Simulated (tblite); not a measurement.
A tight-binding relaxation on `C#CC[C@](C)([SiH3])CC(=O)O`.

Computed with GFN2-xTB geometry optimisation, gas phase (tblite 0.8.0). Start geometry: from a force field or distance geometry. A driver script takes a list of jobs; this job's settings line and coordinates (Å) are shown.

Command:
```bash
OMP_NUM_THREADS=1 python probes_run.py task.json out
```

Input:
```
{"job": {"kind": "relax", "xc": "GFN2-xTB", "basis": "xTB"}, "charge": 0, "multiplicity": 1}
C     -1.627400    -2.791500    -0.558500
C     -0.955900    -1.849900    -0.883600
C     -0.095900    -0.717500    -1.266100
C     -0.192400     0.495200    -0.289100
C     -1.622700     1.099700    -0.323500
Si     1.078100     1.901400    -0.895400
C      0.101900     0.099200     1.197700
C      1.395700    -0.645800     1.463000
O      2.313700    -0.852500     0.687000
O      1.455700    -1.095500     2.733900
H     -2.245900    -3.621300    -0.281300
H      0.923800    -1.068800    -1.375600
H     -0.414800    -0.388000    -2.263900
H     -1.693600     1.991500     0.301700
H     -2.378800     0.397100     0.022900
H     -1.899900     1.398600    -1.337900
H      0.581900     2.442400    -2.179600
H      2.438300     1.333100    -1.081100
H      1.095300     2.978500     0.139500
H     -0.707700    -0.538400     1.578800
H      0.116600     1.002800     1.834100
H      2.323700    -1.551000     2.776100
```

Output:
```
step      E/eV     max force
  0    -840.97696    1.372
  1    -841.03104    1.324
  2    -841.06942    1.462
  3    -841.08689    1.509
  4    -841.12142    0.406
  5    -841.13990    0.369
  6    -841.15113    0.279
  7    -841.15815    0.194
  8    -841.16340    0.144
  9    -841.16675    0.124
... (108 lines left out)
118    -841.28242    0.035
119    -841.28249    0.019
120    -841.28254    0.014
121    -841.28257    0.016
122    -841.28260    0.017
123    -841.28264    0.015
124    -841.28267    0.017
125    -841.28269    0.015
126    -841.28271    0.011
127    -841.28272    0.005
```

«max force» is the largest atomic force in eV/Å.

Summary of the converged run: energy lowered by 7.1 kcal/mol over 127 steps; largest atomic force 0.005 eV/Å at the end.

On one thread, Arm Neoverse N1 (aarch64), no GPU, shared host with 64 logical CPUs at a one-minute load of 58, this took 2.1 s of wall time.
Labels such as C1 count atoms from 1, the log's own numbers from 0.
